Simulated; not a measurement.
Results of a calculation; reference values are marked as such.
Ionisation ladder of cobalt, from Co to Co12+. Each ion is in the ground configuration listed by NIST, and IE = E(next ion) - E(this ion). Code: a radial shooting solver on a logarithmic mesh with Libxc functionals. Model: Dirac Kohn-Sham, PBEsol, spin-unpolarised, spherical densities, finite nucleus; open shells fill j = l - 1/2 first; Fermi nuclear charge, rms radius 3.7875 fm.

| species | configuration | E (hartree) | IE, Delta-SCF (eV) | <r> HOMO (bohr) | IE, NIST (eV) | kind | error (eV) |
|---|---|---|---|---|---|---|---|
| Co | [Ar] 3d7 4s2 | -1391.93836 | 6.512 | 2.88 | 7.881 | exp. | -1.369 |
| Co+ | [Ar] 3d8 | -1391.69903 | 19.224 | 1.14 | 17.084 | exp. | +2.140 |
| Co2+ | [Ar] 3d7 | -1390.99256 | 35.721 | 1.02 | 33.5 | semi-emp. | +2.221 |
| Co3+ | [Ar] 3d6 | -1389.67985 | 55.176 | 0.941 | 51.3 | semi-emp. | +3.906 |
| Co4+ | [Ar] 3d5 | -1387.65216 | 77.126 | 0.879 | 79.5 | semi-emp. | -2.374 |
| Co5+ | [Ar] 3d4 | -1384.81783 | 101.58 | 0.827 | 102.0 | semi-emp. | -0.4 |
| Co6+ | [Ar] 3d3 | -1381.08477 | 127.81 | 0.786 | 128.9 | semi-emp. | -1.1 |
| Co7+ | [Ar] 3d2 | -1376.38769 | 155.94 | 0.751 | 158 | semi-emp. | -1.9 |
| Co8+ | [Ar] 3d1 | -1370.65718 | 185.84 | 0.720 | 186.1 | exp. | -0.3 |
| Co9+ | [Ar] | -1363.82756 | 275.38 | 0.716 | 275.4 | semi-emp. | 0.0 |
| Co10+ | [Ne] 3s2 3p5 | -1353.70753 | 306.74 | 0.702 | 305.3 | semi-emp. | +1.4 |
| Co11+ | [Ne] 3s2 3p4 | -1342.43497 | 338.92 | 0.688 | 336.1 | semi-emp. | +2.8 |
| Co12+ | [Ne] 3s2 3p3 | -1329.97974 | 371.86 | 0.676 | 379 | semi-emp. | -6.6 |

Reference values: NIST Atomic Spectra Database (exp. = measured, semi-emp. = semi-empirical, theory = theoretical value adopted there). Errors are taken from the NIST values before rounding. The ionisation energy per charge of the ion left behind rises most, in proportion, at Co+ ([Ar] 3d8), from 6.512 to 9.612 eV. Against the entries that are not theoretical the mean signed error is +0.3 % and the largest -17.4 %. Spin polarisation and multiplet splitting are left out, so open shells lie too high by an amount that depends on their filling.

Beside tabulated values, note that spin-unpolarised runs miss the spin-polarisation part of the exchange energy of open shells.

Cost: 14 timed runs behind this took 0.04 to 2.5 s of wall time each (median 0.06 s), on one thread (processor not recorded).
